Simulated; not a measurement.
`C[Se][SnH2][Cl]` + `[CH3][GeH]([F])[Cl]` → `C[Se][Ge]([CH3])([F])[Cl]` + `[Cl][SnH3]`  (formal exchange of groups at the Se–Sn bond)

Program: an electronic-structure code. Geometries: PBE0-D4/def2-TZVP. ΔE: electronic, gas phase. CCSD(T)/CBS is the MP2 limit (def2-TZVPP, def2-QZVPP) plus CCSD(T) − MP2 in def2-TZVPP, frozen cores. Functionals use def2-TZVPP. HSE06 is defined as in plane-wave codes. def2 core potentials past Kr. For Ge, Se, Sn outer-core shells are correlated without core-valence functions, which leaves a few kJ/mol of doubt a bond. Scalar relativity is left out up to krypton. Each species was taken in one conformer, which may not be the lowest.

**Question.** Is it downhill or uphill in electronic energy at CCSD(T)/CBS, and by how much? (Estimate.)

**Answer.** The calculation gave: Uphill: ΔE = +5.4 kcal/mol.

**Question.** What do these levels give: BLYP-D4, r2SCAN0-D4, HSE06-D4, ωB97X-V, ωB97M-V, PBE, r2SCAN, PBE0, CCSD/def2-SVP, CCSD/def2-TZVPP, SCS-MP2/def2-QZVPP, MP2/CBS(def2)? (An estimate is asked.)

**Answer.** Computed: BLYP-D4 3.3, r2SCAN0-D4 3.7, HSE06-D4 3.6, ωB97X-V 3.5, ωB97M-V 3.5, PBE 4.0, r2SCAN 3.8, PBE0 4.2, CCSD/def2-SVP 4.5, CCSD/def2-TZVPP 3.1, SCS-MP2/def2-QZVPP 5.1, MP2/CBS(def2) 5.9 kcal/mol.

Largest T1 diagnostic among the species: 0.012.

The D4 term adds −1.0 kcal/mol with B3LYP and −0.6 kcal/mol with PBE0; it sums over pairs of atoms, weighted by their polarisabilities, and B3LYP, whose exchange is more repulsive, gets the larger term. In def2-TZVPP, CCSD(T) changes the Hartree–Fock value by −2.4 kcal/mol (the triples alone add −0.3 kcal/mol) and MP2 changes it by −1.9 kcal/mol. Leaving LDA and LC-ωPBE aside and taking each functional with its dispersion term where it has one, the values, not all of them listed here, spread over 1.3 kcal/mol, from revPBE-D4 to B2PLYP. LDA lies −0.9 kcal/mol from PBE without D4.

B3LYP here is the variant with VWN-RPA as its local correlation; programs differ in this.

Wall-clock times of runs on species here (5 to 12 atoms): HSE06-D4/def2-TZVPP single point (2 runs), 1.2 to 2.9 s each on 2 to 4 threads; r2SCAN0-D4/def2-TZVPP single point (4 runs), 1.7 to 12 s each on 2 to 4 threads, plus one NVIDIA H100 GPU for one of the runs; LC-wPBE/def2-TZVPP single point, 9.5 s on one NVIDIA H100 GPU, with 3 threads; PBE0-D4/def2-TZVP vibrational analysis (3 runs), 15 s to 2.9 min each on 2 to 4 threads. The processor was Arm Neoverse V2 (where recorded). Some hosts and some GPUs were shared, and the program was a development build.
